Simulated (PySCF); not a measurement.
PySCF was given this input:
```python
from pyscf import gto, scf, dft

mol = gto.M(
    atom='''
O     1.447655   -0.835142    0.734042
Si    0.148433   -0.321789   -0.073524
O    -0.191665   -1.434580   -1.197978
S    -1.604066   -0.105321    1.155439
S     0.758099    1.574150   -0.874555
H     1.507391   -1.739237    1.035275
H    -0.946826   -1.355701   -1.774873
H    -1.198355    0.966160    1.815158
H     2.047277    1.290352   -0.828865
''',
    basis='sto-3g',
    charge=0,
    spin=0,
    verbose=4,
    max_memory=1800,
)

mf = dft.RKS(mol)
mf.xc = 'pbe'
mf = mf.density_fit(auxbasis='def2-universal-jkfit')
mf.kernel()
```

### Question
Give the dipole moment at the level DF-PBE/STO-3G run with PySCF.

### Answer
1.19 D

### Question
Estimate the HOMO-LUMO gap that DF-PBE/STO-3G returns for this input.

### Answer
6.11 eV

### Question
Estimate the HOMO energy that DF-PBE/STO-3G returns for this input.

### Answer
-1.96 eV

### Question
What is the computed number of basis functions (DF-PBE/STO-3G)?

### Answer
41

### Question
Give the nuclear repulsion energy at the level DF-PBE/STO-3G.

### Answer
379.1623 Eh

### Question
What Mulliken (on the basis functions themselves) charges in atom order does DF-PBE/STO-3G give?

### Answer
O1 -0.43, Si2 0.71, O3 -0.43, S4 -0.13, S5 -0.11, H6 0.21, H7 0.21, H8 -0.01, H9 -0.01
